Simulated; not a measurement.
Results of a calculation; reference values are marked as such.
Species: Th45+. Configuration: [Kr] 4d9.

Code: a radial shooting solver on a logarithmic mesh with Libxc functionals. Model: scalar-relativistic Kohn-Sham, r2SCAN, spin-polarised, spherical densities, finite nucleus; open shells are filled with parallel spins first (spin-orbit coupling, left out, can overturn this in heavy ions); meta-GGA in the generalised Kohn-Sham scheme; Fermi nuclear charge, rms radius 5.7848 fm.

Energy parts (eV):
total: -683703.43
kinetic: 801838.05
electron-nucleus: -1628380.87
Hartree: 152886.49
exchange-correlation: -10047.11

Orbitals (lengths in bohr, moments of r in powers of bohr; r(max) is where P^2 peaks):
1s up: occ. 1; eigenvalue (eV) -112090.6; r(max) 0.008451; <r^4> 2.204e-07
1s down: occ. 1; eigenvalue (eV) -112090.6; r(max) 0.008451; <r^4> 2.204e-07
2s up: occ. 1; eigenvalue (eV) -22498.74; r(max) 0.04994; <r^4> 0.00003048
2s down: occ. 1; eigenvalue (eV) -22496.72; r(max) 0.04994; <r^4> 0.00003048
2p up: occ. 3; eigenvalue (eV) -19171.03; r(max) 0.04243; <r^4> 0.00002717
2p down: occ. 3; eigenvalue (eV) -19169.35; r(max) 0.04243; <r^4> 0.00002716
3s up: occ. 1; eigenvalue (eV) -7162.510; r(max) 0.1407; <r^4> 0.001039
3s down: occ. 1; eigenvalue (eV) -7162.092; r(max) 0.1407; <r^4> 0.001038
3p up: occ. 3; eigenvalue (eV) -6225.687; r(max) 0.1428; <r^4> 0.001204
3p down: occ. 3; eigenvalue (eV) -6225.106; r(max) 0.1428; <r^4> 0.001203
3d up: occ. 5; eigenvalue (eV) -5395.592; r(max) 0.1166; <r^4> 0.0009132
3d down: occ. 5; eigenvalue (eV) -5394.198; r(max) 0.1167; <r^4> 0.0009129
4s up: occ. 1; eigenvalue (eV) -3118.337; r(max) 0.3037; <r^4> 0.01657
4s down: occ. 1; eigenvalue (eV) -3114.403; r(max) 0.3037; <r^4> 0.01659
4p up: occ. 3; eigenvalue (eV) -2782.820; r(max) 0.3191; <r^4> 0.02062
4p down: occ. 3; eigenvalue (eV) -2778.991; r(max) 0.3191; <r^4> 0.02065
4d up: occ. 5; eigenvalue (eV) -2453.182; r(max) 0.3153; <r^4> 0.02192
4d down: occ. 4; eigenvalue (eV) -2449.269; r(max) 0.3153; <r^4> 0.02196
5s up: occ. 0; eigenvalue (eV) -1705.632; r(max) 0.5568; <r^4> 0.1490
5s down: occ. 0; eigenvalue (eV) -1703.580; r(max) 0.5572; <r^4> 0.1495
5p up: occ. 0; eigenvalue (eV) -1559.503; r(max) 0.5898; <r^4> 0.1870
5p down: occ. 0; eigenvalue (eV) -1557.684; r(max) 0.5904; <r^4> 0.1877

The highest occupied level is 4d down at -2449.3 eV. Summed over all electrons, <r^2> = 2.527 bohr^2, which gives a Langevin (diamagnetic) susceptibility term of -2 x 10^-6 cm^3/mol.

Time and hardware: the calculation behind this took 0.12 s on one thread (processor not recorded).
